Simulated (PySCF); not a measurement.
Can point charges reproduce the dipole moment of `BC(B)B`?

Coordinates (PBE0-D3(BJ)/def2-SVP, Å) and charges (e) from the PBE0/pcSseg-1 density (PySCF):

| atom | x | y | z | Mulliken | IAO | Hirshfeld | ESP-fitted |
| --- | --- | --- | --- | --- | --- | --- | --- |
| B1 | -0.836 | -1.032 | -0.283 | +0.0660 | +0.0477 | +0.1432 | +0.2612 |
| C2 | 0.169 | 0.096 | -0.616 | -0.6231 | -0.4657 | -0.1954 | -0.1843 |
| B3 | 1.274 | -0.258 | 0.409 | +0.0657 | +0.0479 | +0.1434 | +0.2614 |
| B4 | -0.507 | 1.260 | 0.148 | +0.0671 | +0.0475 | +0.1432 | +0.2662 |
| H5 | -1.234 | -1.252 | 0.834 | +0.0609 | +0.0290 | -0.0455 | -0.1036 |
| H6 | -1.231 | -1.720 | -1.196 | +0.0273 | +0.0215 | -0.0518 | -0.1131 |
| H7 | 0.454 | 0.252 | -1.658 | +0.1594 | +0.1709 | +0.0571 | +0.0488 |
| H8 | 1.045 | -0.483 | 1.571 | +0.0612 | +0.0291 | -0.0454 | -0.1031 |
| H9 | 2.415 | -0.306 | 0.012 | +0.0275 | +0.0216 | -0.0517 | -0.1131 |
| H10 | -0.821 | 1.187 | 1.309 | +0.0605 | +0.0289 | -0.0455 | -0.1057 |
| H11 | -0.723 | 2.283 | -0.460 | +0.0274 | +0.0216 | -0.0516 | -0.1147 |

Q: Compute μ = Σ q r for each scheme (1 e·Å = 4.803 D) and compare with the dipole of the full density.

A: The full density gives (0.14, 0.07, -0.50) D, 0.52 D in size; dipole vectors point from the negative to the positive end.

```
    scheme     μx     μy     μz  size (D)  share of the full size (%)  angle to the full dipole (°)
  Mulliken  -0.42  -0.23   1.53      1.60                         307                           180
       IAO  -0.11  -0.07   0.43      0.45                          85                           179
 Hirshfeld   0.03   0.02  -0.09      0.10                          18                             2
ESP-fitted   0.13   0.07  -0.46      0.48                          92                             0
```

Q: Which set comes closest?

A: Length of the difference vector: ESP-fitted 0.04 D, Hirshfeld 0.43 D, IAO 0.97 D, Mulliken 2.12 D. Closest: ESP-fitted. 

Q: What is left for the Hirshfeld atoms' own dipoles?

A: The Hirshfeld atoms' densities add up to the full density, so μ = Σ q r + Σ (atomic dipoles). The atomic dipoles sum to (0.14, 0.07, -0.50) − (0.03, 0.02, -0.09) = (0.11, 0.05, -0.41) D, 0.43 D in size.

Q: With the origin at the mean of the coordinates, (0.001, 0.002, 0.006) Å, which are the largest single terms, by size, of the Mulliken dipole along the direction of the full one?

A: C2 -1.95, H7 +1.33, H5 -0.38, H8 -0.38, H10 -0.38 D; all 11 atoms together -1.60 D. The single terms depend on the origin, their sum doesn't.

Q: Give the size of the full dipole in other units.

A: 0.52 D = 0.205 au = 0.109 e·Å = 1.74 × 10⁻³⁰ C·m.

One conformer (not necessarily the lowest) at the PBE0-D3(BJ)/def2-SVP geometry, without solvent, vibrations or thermal averaging.

Timing: the PBE0/pcSseg-1 NMR shielding run behind this (11 atoms in its input) took 5.5 s of wall time on one thread of Arm Neoverse V2, with a peak memory of 0.51 GiB. The host was shared with other jobs.
